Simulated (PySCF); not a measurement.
Isomers of C2H4BN. All species are isolated molecules in the gas phase. One relaxed conformer stands for each flexible species; it need not be the lowest. Strings in code marks are SMILES.

Calculation: PBE-D3(BJ)/def2-TZVP // CAM-B3LYP-D3(BJ)/def2-TZVP run with PySCF 2.14.0. Delta-SCF ions had no search for a lower state. Excitations are Tamm–Dancoff values on a coarser integration grid. The basis has no diffuse functions, so Rydberg states are missing or too high.

```csv
species,T1 excitation (TDA) (eV),vertical ionisation energy (Delta-SCF) (eV),HOMO (eV),S1 oscillator strength,S1 excitation (TDA) (eV)
`N(B)=C=C`,?,9.18,-6.01,0.000,4.65
`C(=B)/C=N\[H]`,2.44,9.12,?,0.000,2.84
`NC1=CB1`,5.09,?,-6.05,0.000,?
`N=C=BC`,0.11,7.60,?,0.000,0.77
`[H]/N=C\B=C`,2.87,?,-5.92,0.000,3.43
`C=CB=N`,3.90,9.73,-6.51,0.000,5.01
`C(B)#CN`,3.44,9.24,-6.00,?,?
`B=NC=C`,?,9.06,-5.86,0.000,?
```

**Question.** What belongs in the gaps?

**Answer.** 
- `N(B)=C=C`, T1 excitation (TDA) (eV): 3.30
- `C(=B)/C=N\[H]`, HOMO (eV): -5.95
- `NC1=CB1`, vertical ionisation energy (Delta-SCF) (eV): 9.39
- `NC1=CB1`, S1 excitation (TDA) (eV): 6.21
- `N=C=BC`, HOMO (eV): -4.30
- `[H]/N=C\B=C`, vertical ionisation energy (Delta-SCF) (eV): 9.13
- `C(B)#CN`, S1 oscillator strength: 0.000
- `C(B)#CN`, S1 excitation (TDA) (eV): 4.35
- `B=NC=C`, T1 excitation (TDA) (eV): 3.60
- `B=NC=C`, S1 excitation (TDA) (eV): 5.43
